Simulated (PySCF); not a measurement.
C₆H₇OS (doublet state).
Atom-mapped SMILES: `[CH:1]#[C:2][C@@H:3]1[CH2:4][S@:5](=[O:6])[C:7]1[CH3:8]` (hydrogens: H9 on C1; H10 on C3; H11, H12 on C4; H13, H14, H15 on C8)

Method: UKS B3LYP, pcH-1 on C H O S, non-relativistic, mean-field spin-orbit, GIAO in PySCF. One conformer (not necessarily the lowest) at the GFN2-xTB geometry, without solvent, vibrations or thermal averaging. Couplings are sensitive to structure, and on GFN2-xTB geometries they can be far from those on DFT ones. Stability of the SCF solution: not tested.

(1) What is the g tensor, term by term?

(2) What are the electron Larmor frequencies g μB B/h along the three axes at 330 mT?

(3) How much does each term add to the isotropic shift?

(4) In a frozen sample, at which fields do the three g values resonate at 9.5, 34, 94 and 263 GHz (hyperfine left aside), and which band first spreads them over more than twice a line width of 0.5 mT?

Answers

(1) 
| Δg (ppm) | 1 | 2 | 3 |
| --- | --- | --- | --- |
| relativistic mass correction | -154 | -154 | -154 |
| gauge correction | 11 | 34 | 59 |
| orbital Zeeman/spin–orbit | -804 | -33 | 852 |
| total | -947 | -153 | 757 |

So g = 2.00137, 2.00217, 2.00308 and g_iso = 2.00220; the tensor is rhombic: the two nearest values differ by 47 % of g3 − g1. 

(2) 9.2439, 9.2475, 9.2517 GHz for g1, g2 and g3, a range of 7.9 MHz.

(3) The mass correction -154, the gauge correction 35 and the orbital-Zeeman/spin–orbit term 5 ppm, for a total of -114 ppm. The mass correction is the largest in size. The mass correction is the same along every axis, so the anisotropy comes from the other two: their spans along these axes are 48 (gauge) and 1656 ppm (orbital Zeeman/spin–orbit).

(4) 
```json
{"band": "X", "GHz": "9.5", "B(g3) mT": "338.86", "B(g2) mT": "339.01", "B(g1) mT": "339.14", "spread mT": "0.29"}
{"band": "Q", "GHz": "34.0", "B(g3) mT": "1212.75", "B(g2) mT": "1213.30", "B(g1) mT": "1213.78", "spread mT": "1.03"}
{"band": "W", "GHz": "94.0", "B(g3) mT": "3352.89", "B(g2) mT": "3354.41", "B(g1) mT": "3355.74", "spread mT": "2.86"}
{"band": "J", "GHz": "263.0", "B(g3) mT": "9380.95", "B(g2) mT": "9385.21", "B(g1) mT": "9388.94", "spread mT": "7.99"}
```

The spread grows in proportion to the frequency. Q band is the first where it exceeds 1.0 mT.

The Mulliken spin populations are largest on C7 (+0.91), C8 (-0.07), C3 (-0.06) and H13 (+0.06). No atom but C7 exceeds +0.15. The positive populations add up to 1.13 and the negative ones to -0.13, together 2S = 1. The angles at C7 add up to 357.5°, so it is nearly planar.

The HOMO–LUMO gaps are 5.74 eV among the α and 3.61 eV among the β orbitals.

The PySCF run behind this (15 atoms in its input) took 2.2 min of wall time on one thread of Intel Xeon at 2.7 GHz, with a peak memory of 0.97 GiB. The host was shared, so the time is rough.
